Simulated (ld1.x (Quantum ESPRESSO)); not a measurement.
## Logarithmic derivatives: Th, TM

```json
{"Element": "thorium (Th)", "Generator": "ld1.x (Quantum ESPRESSO) 7.5", "Type": "norm-conserving Troullier–Martins (Kleinman–Bylander form)", "Functional": "LDA (PZ)", "Relativity": "fully relativistic", "Frozen core": "[Xe] 4f14", "Valence charge": "22", "Reference configuration": "5d10 5f0 6s2 6p6 6d2 7s2 7p0", "Partial waves": "6s (bound): rc 2.80 bohr; 5d (bound): rc 1.10 bohr; 5f (bound, empty): rc 1.40 bohr; 6p (bound): rc 2.40 bohr", "Local potential": "the p channel", "Core correction": "a·sin(br)/r model core inside 1.00 bohr"}
```

Open shells are filled in proportion to 2j + 1 (rel_dist='average').

Occupied shells without a wave of their own: 6d, 7s. They enter only through the test configuration that unscreens the potential, and ld1.x also counts them in the model core charge.

The phase is arctan(r·u′/u) with u = r·R(r), unwrapped; energies in Ry, scanned from -9 to 5 Ry. A pole is an energy at which the radial function vanishes at the test radius. The pseudo phase is shifted by a multiple of π to meet the all-electron one at the reference energy, and phase errors are pseudo minus all-electron; the curves can meet again beyond the range given. Levels narrower than the energy grid can be missing from the lists of poles.

```json
{"channel": "s", "radius (bohr)": "3.06", "reference energy (Ry)": "-3.37", "poles, all-electron": "-3.30, 2.55", "poles, pseudo": "-3.30, 1.23", "unbroken range about the reference energy with phases within 0.05 rad": "below -1.2", "phase error 1 Ry above the reference energy (rad)": "-0.006"}
{"channel": "p1/2", "radius (bohr)": "3.06", "reference energy (Ry)": "-2.16", "poles, all-electron": "-1.99, 3.63", "poles, pseudo": "-1.48, 3.46", "unbroken range about the reference energy with phases within 0.05 rad": "not even at the reference energy", "phase error 1 Ry above the reference energy (rad)": "-3.035"}
{"channel": "p3/2", "radius (bohr)": "3.06", "reference energy (Ry)": "-1.58", "poles, all-electron": "-1.26, 4.54", "poles, pseudo": "-1.48, 3.46", "unbroken range about the reference energy with phases within 0.05 rad": "not even at the reference energy", "phase error 1 Ry above the reference energy (rad)": "-0.054"}
{"channel": "d3/2", "radius (bohr)": "3.06", "reference energy (Ry)": "-6.95", "poles, all-electron": "0.75", "poles, pseudo": "1.31", "unbroken range about the reference energy with phases within 0.05 rad": "below -1.0", "phase error 1 Ry above the reference energy (rad)": "-0.000"}
{"channel": "d5/2", "radius (bohr)": "3.06", "reference energy (Ry)": "-6.45", "poles, all-electron": "0.89", "poles, pseudo": "1.40", "unbroken range about the reference energy with phases within 0.05 rad": "below -0.9", "phase error 1 Ry above the reference energy (rad)": "-0.000"}
{"channel": "f5/2", "radius (bohr)": "3.06", "reference energy (Ry)": "-0.31", "poles, all-electron": "-0.17, 3.86", "poles, pseudo": "-0.17, 4.09", "unbroken range about the reference energy with phases within 0.05 rad": "below 1.5", "phase error 1 Ry above the reference energy (rad)": "+0.002"}
{"channel": "f7/2", "radius (bohr)": "3.06", "reference energy (Ry)": "-0.26", "poles, all-electron": "-0.11, 3.92", "poles, pseudo": "-0.11, 4.14", "unbroken range about the reference energy with phases within 0.05 rad": "below 1.6", "phase error 1 Ry above the reference energy (rad)": "+0.001"}
```

A Bessel basis up to 400 Ry misses an occupied level by 3.59 Ry, so cutoffs and ghosts were not judged. The potential misses its own reference levels by up to 5.7 eV, so it is not fit for use. ld1.x takes every shell without a wave as core, so the model core holds the 6d, 7s electrons as well and exchange and correlation see them twice. This cancels in the reference configuration, but the file is broken for other ones, and its errors say nothing about a proper core correction.

Phases in the f7/2 channel:

| E (Ry) | all-electron | pseudo |
| --- | --- | --- |
| -9.00 | 1.464 | 1.464 |
| -8.52 | 1.461 | 1.461 |
| -8.04 | 1.458 | 1.458 |
| -7.56 | 1.454 | 1.454 |
| -7.08 | 1.450 | 1.450 |
| -6.60 | 1.446 | 1.446 |
| -6.12 | 1.442 | 1.442 |
| -5.64 | 1.437 | 1.437 |
| -5.16 | 1.431 | 1.431 |
| -4.68 | 1.424 | 1.424 |
| -4.20 | 1.416 | 1.416 |
| -3.72 | 1.407 | 1.407 |
| -3.24 | 1.396 | 1.396 |
| -2.76 | 1.383 | 1.382 |
| -2.28 | 1.365 | 1.365 |
| -1.80 | 1.340 | 1.340 |
| -1.32 | 1.300 | 1.300 |
| -0.84 | 1.213 | 1.213 |
| -0.36 | 0.060 | 0.059 |
| 0.12 | -1.740 | -1.740 |
| 0.60 | -1.903 | -1.902 |
| 1.08 | -2.133 | -2.128 |
| 1.56 | -2.845 | -2.802 |
| 2.04 | -4.046 | -3.998 |
| 2.52 | -4.439 | -4.413 |
| 3.00 | -4.583 | -4.564 |
| 3.48 | -4.662 | -4.644 |
| 3.96 | -4.716 | -4.696 |
| 4.44 | -4.762 | -4.737 |
| 4.92 | -4.808 | -4.774 |

Run time: the run behind this took 2.6 s on one thread (processor not recorded).
